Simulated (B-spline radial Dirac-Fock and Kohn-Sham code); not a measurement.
Model: Dirac-Fock ΔSCF + Breit + QED. Program: a radial atomic solver. Free neutral atoms.

Q: Order these X-ray lines by photon energy, lowest first.
A. Hg Lη
B. Th Lβ6
C. No Lβ1
D. Ra Lη
E. No Lβ5
F. W Lγ5

A: A (10639.2 eV), F (10941.5 eV), D (13654.4 eV), B (14963.8 eV), E (21699.5 eV), C (23225.7 eV).

Values without a named source are computed, but for edge energies of neutral atoms, which are taken from tables.
